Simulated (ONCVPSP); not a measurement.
**How hard is this americium ONCV potential?**

- Element: Am (Z = 95)
- Generator: ONCVPSP 4.0.1
- Type: optimised norm-conserving Vanderbilt (ONCV)
- Functional: PBE
- Relativity: scalar-relativistic
- Frozen core: [Xe] 4f14
- Valence charge: 27
- Reference configuration: 5d10 5f7 6s2 6p6 7s1 (charge +1)
- Partial waves: 6s+7s: rc 2.60 bohr, ncon 4, nbas 9, qcut 5.5 1/bohr, 3 projectors, debl 2.9 Ha; 6p: rc 2.35 bohr, ncon 4, nbas 8, qcut 7.4 1/bohr, 1 projector; 5d: rc 1.40 bohr, ncon 4, nbas 8, qcut 9.9 1/bohr, 2 projectors, debl 1.3 Ha; 5f: rc 1.15 bohr, ncon 4, nbas 8, qcut 8.3 1/bohr, 1 projector
- Local potential: polynomial inside 0.80 bohr (lpopt 4, dvloc0 4 Ha)
- Core correction: Teter function, fcfact 3.75, rcfact 1.05

In the d channel the program set the typed energies aside and used -4.315, 0.250 Ha.

**Question.** For each optimised wave give the share of its norm inside rc, the residual kinetic energy above qcut (Ha) and the cutoffs (Ha) for errors of 10, 1, 0.1 and 0.01 mHa per electron.

**Answer.**

```csv
wave,norm inside rc,residual KE,10 mHa,1 mHa,0.1 mHa,0.01 mHa
6s,0.987,5.0e-08,5.0,8.5,10.6,12.3
7s,0.162,2.9e-07,3.0,8.5,10.9,12.8
s projector 3,0.136,6.8e-05,8.9,11.8,14.6,27.9
6p,0.856,1.2e-08,10.0,14.2,17.6,20.3
5d,0.964,5.9e-05,36.4,42.6,48.1,109.5
d projector 2,0.032,1.5e-05,28.8,37.4,44.3,51.1
5f,0.469,7.9e-02,109.1,194.8,225.8,332.1
```

The occupied waves need 195 Ha and 226 Ha for 1 and 0.1 mHa. Note: ghosts flagged at negative energy: s at -216.4 eV, p at -222.8 eV, d at -8287.5 eV; no localised positive-energy state flagged. A true bound ghost makes a file unfit for plane-wave use.

Run time: the ONCVPSP run behind this took 6.7 s of wall time on one thread (processor not recorded).
